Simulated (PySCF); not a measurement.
In(H)2(Cl)(HOMe) (CH₆ClInO), SMILES CO.[Cl][InH2] (of its parts, which are bonded in the computed structure), neutral, multiplicity 1.

The structure is a stationary point at PBE0-D3(BJ)/def2-SVP. The def2 effective core potentials stand for the cores of In; spin–orbit coupling is left out.

Two levels are set side by side: PBE/def2-TZVP (PySCF) and M06-2X/def2-TZVP (PySCF). Same geometry, gas phase. Differences are taken from unrounded values.

| quantity | M06-2X | PBE | PBE minus M06-2X |
|---|---|---|---|
| orbital gap (eV) | 8.83 | 5.14 | -3.69 |
| highest occupied level (eV) | -9.11 | -6.58 | 2.53 |
| lowest empty level (eV) | -0.28 | -1.44 | -1.16 |
| dipole moment (D) | 3.86 | 3.62 | -0.23 |
| mean polarisability (bohr³) | 66.5 | 70.9 | 4.4 |

PBE's occupied levels lie high since its potential decays too fast outside the molecule; exact exchange lowers them and widens the gap. Loosely held outer electrons make PBE densities more polarisable. Differences between two approximate levels are no errors against the true value.

Rough cost on one machine, each run with all the roots and properties that it gave: M06-2X against PBE about 4 times.
